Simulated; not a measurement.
Results of the Gaussian-basis code of the program.

A structure relaxed at PBE0-D4/def2-TZVP, charge 0, multiplicity 1:

Cartesian coordinates in Å:
```
B -1.010 1.337 -1.175
Si -0.621 -0.268 -0.072
C -0.646 -0.044 1.796
Si 1.583 -0.731 -0.777
H -1.343 1.228 -2.319
H -0.806 2.443 -0.762
H -1.425 -1.462 -0.466
H -0.273 -0.936 2.305
H -1.662 0.147 2.148
H -0.023 0.804 2.088
H 1.639 -1.013 -2.236
H 2.486 0.417 -0.486
H 2.102 -1.920 -0.044
```

**Question.** Give its formula and SMILES.

**Answer.** CH9BSi2, `B[SiH](C)[SiH3]`.

**Question.** Point group (tolerance 0.08 Å, 0.16 Å for H)?

**Answer.** C1.

**Question.** Summarise the bond lengths by kind.

**Answer.** 1 × B–Si 1.986 Å; 2 × B–H 1.196 to 1.197 Å; 1 × C–Si 1.882 Å; 1 × Si–Si 2.360 Å; 4 × H–Si 1.488 to 1.493 Å; 3 × C–H 1.092 Å.

Wall-clock times of runs on this molecule (13 atoms): PBE0-D4/def2-TZVP relaxation, 26 s; PBE0-D4/def2-TZVP vibrational analysis, 2.6 min. They ran on 4 threads of Arm Neoverse V1. The hosts were shared, and the program was a development build.
